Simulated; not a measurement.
Species: He II. Configuration: 1s1.

Method: Dirac Kohn-Sham, PBE, spin-unpolarised, spherical densities, finite nucleus; Gaussian nuclear charge, rms radius 1.6755 fm; computed with a radial shooting solver on a logarithmic mesh with Libxc functionals.

Energy parts (eV):
total: -51.760
kinetic: 51.371
electron-nucleus: -105.716
Hartree: 16.359
exchange-correlation: -13.774

Orbitals (lengths in bohr, moments of r in powers of bohr; r(max) is where P^2 peaks):
1s1/2: occ. 1; eigenvalue (eV) -39.1299; <r^2> 0.8306; <r> 0.7841; r(max) 0.5067

The highest occupied level is 1s1/2 at -39.130 eV. The density falls to 0.001 e/bohr^3 at r = 2.03 bohr. Summed over all electrons, <r^2> = 0.8306 bohr^2, which gives a Langevin (diamagnetic) susceptibility term of -0.658 x 10^-6 cm^3/mol. For comparison, the ionisation energy in NIST's Atomic Spectra Database is 54.418 eV (theoretical). In exact Kohn-Sham theory the highest level is minus the ionisation energy, but local and semilocal functionals leave it too shallow, through self-interaction and a potential that decays too fast; potentials with the right tail come closer. The electron density at the nucleus is 2.454 e/bohr^3.

Beside tabulated values, note that spin-unpolarised runs miss the spin-polarisation part of the exchange energy of open shells.

Time and hardware: the calculation behind this needed 0.02 s on one thread (processor not recorded).
